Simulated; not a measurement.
Input file for the program: R-revPBE/def2-TZVPPD on N2O (SMILES N#[N+][O-]). The basis file is the Basis Set Exchange's JSON of that set.

Input:
```yaml
crystal:
  periodic: [false, false, false]
  atoms:
    - {symbol: N, position_ang: [-0.00000000, 0.00000000, -1.14151886]}
    - {symbol: N, position_ang: [0.00000000, -0.00000000, -0.02055250]}
    - {symbol: O, position_ang: [-0.00000000, 0.00000000, 1.16207135]}
basis:
  gaussian:
    orbitals: def2-TZVPPD.json
hamiltonian:
  xc: {name: revPBE}
scf: {lower_state_search: off}
```

Program output:

```
WARN dft: RAYON_NUM_THREADS=4 ignored (pool sized by the plan → 4); use --threads N
Functional definition: revPBE
these checks for a lower state are left out or cut short: stability, starts, cluster_reference, orbital_swaps, neighbouring_geometries, increment
integrals: 0.02 GiB planned
542 factors; their error is unknown
mean field: 0.26 GiB planned
mean field evaluation 1: about -5023.4003 eV, gradient 4.2e1 eV
mean field evaluation 2: about -5017.8814 eV, gradient 6.8e1 eV
mean field evaluation 4: about -5026.0288 eV, gradient 1.4e1 eV
mean field evaluation 8: about -5026.3380 eV, gradient 2.3e-1 eV
mean field evaluation 16: about -5026.3381 eV, gradient 1.4e-6 eV
mean field -5026.33809022 eV, -184.7145178412 hartree, gradient 1.4e-6 eV, S^2 0.000000; 0 other end points of the search recorded, 0 dependent functions left out
reference -5026.33813419 eV, -184.7145194571 hartree; 11, 11 occupied and 103, 103 virtual orbitals, 542 factors
Total energy: -5026.33813419 eV, -184.7145194571 hartree
Checks for a lower state left out: stability, starts, cluster_reference, orbital_swaps, neighbouring_geometries, increment
```

The calculation finished and met its thresholds.

Cost: very roughly 0.4 core-seconds.
